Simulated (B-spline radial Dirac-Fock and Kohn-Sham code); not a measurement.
# X-ray emission lines of Ds¹²⁺

System: Ds¹²⁺, configuration [Rn] 5f12 (tabulated as the ground configuration, which this calculation does not bear out).

Level of theory: relaxed Dirac-Fock hole states (ΔSCF) with Breit and QED corrections and a finite nucleus; an atomic code on a B-spline grid. A line energy is the difference of two single-hole energies; the list is a selection of electric-dipole transitions between resolved j subshells. The model has no electron correlation.

| line | energy (keV) | wavelength (Å) |
| --- | --- | --- |
| Kβ2' | 179.762 | 0.068971 |
| Kβ2'' | 179.095 | 0.069228 |
| Kβ1 | 174.632 | 0.070998 |
| Kβ3 | 172.291 | 0.071962 |
| Kα1 | 155.594 | 0.079684 |
| Kα2 | 145.939 | 0.084956 |
| Lγ4 | 36.392 | 0.34069 |
| Lγ6 | 35.478 | 0.34947 |
| Lγ3 | 34.898 | 0.35528 |
| Lγ2 | 34.231 | 0.36220 |
| Lγ1 | 34.198 | 0.36255 |
| Lγ5 | 32.913 | 0.37670 |
| Lβ3 | 29.768 | 0.41651 |
| Lβ1 | 29.461 | 0.42084 |
| Lβ4 | 27.427 | 0.45205 |
| Lβ5 | 25.850 | 0.47962 |
| Lη | 25.848 | 0.47967 |
| Lβ7 | 25.367 | 0.48876 |
| Lβ2 | 24.653 | 0.50292 |
| Lβ15 | 24.543 | 0.50518 |
| Lβ6 | 23.258 | 0.53308 |
| Lα1 | 20.212 | 0.61343 |
| Lα2 | 19.806 | 0.62600 |
| Lℓ | 16.193 | 0.76569 |
| Mγ | 5.6150 | 2.2081 |
| Mζ1 | 3.9562 | 3.1339 |
| Mζ2 | 3.6952 | 3.3553 |
